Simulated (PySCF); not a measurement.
Molecule: SMILES [SeH2], H$_{2}$Se.

Mapped SMILES: `[SeH2:1]`. Hydrogens are named by the atom that carries them.

Geometry PBE0-D3(BJ)/def2-SVP throughout; GIAO in PySCF, gas phase, one conformer, non-relativistic; equivalent atoms averaged; basis pcSseg-2.

**Question.** How do the absolute shieldings σ depend on the functional? (ppm; last column core-seconds on 1 thread of an Arm Neoverse V1, shared host; the GGAs took longer than the global hybrids here, which isn't the general rule, and the cause wasn't traced)

**Answer.** 
| functional | kind | Se1 | H(Se1) | core-s |
| --- | --- | --- | --- | --- |
| HF | Hartree–Fock | 2144.4 | 30.01 | 0.87 |
| LDA | LDA | 2109.2 | 29.67 | 2.1 |
| PBE | GGA | 2083.1 | 30.24 | 2.5 |
| BLYP | GGA | 2024.1 | 30.53 | 2.5 |
| BP86 | GGA | 2065.5 | 30.28 | 2.5 |
| OPBE | GGA | 2114.8 | 30.12 | 2.6 |
| KT2 | GGA | 2119.7 | 30.26 | 2.5 |
| KT3 | GGA | 2089.0 | 30.47 | 2.5 |
| B97-D | GGA | 2032.5 | 30.39 | 2.5 |
| B3LYP | global hybrid | 2053.9 | 30.33 | 1.6 |
| PBE0 | global hybrid | 2113.2 | 30.05 | 1.5 |
| mPW1PW91 | global hybrid | 2098.2 | 30.11 | 1.6 |
| WP04 | global hybrid | 1915.9 | 30.80 | 1.6 |
| B97-2 | global hybrid | 2082.3 | 30.19 | 1.6 |
| BHandHLYP | global hybrid | 2091.0 | 30.13 | 1.6 |
| CAM-B3LYP | range-separated hybrid | 2070.7 | 30.14 | 2.2 |
| wB97X-D | range-separated hybrid | 2083.1 | 30.17 | 2.1 |
| LC-wPBE | range-separated hybrid | 2101.3 | 30.00 | 3 |

**Question.** Which nucleus moves most, in ppm?

**Answer.** Se1 (selenium bonded to 2 H): from 1915.9 ppm with WP04 to 2144.4 ppm with HF. The smallest spread is 1.14 ppm, at H(Se1).

Relativistic effects, spin–orbit coupling among them, are left out; they matter for Se and for the light atoms bonded to it.
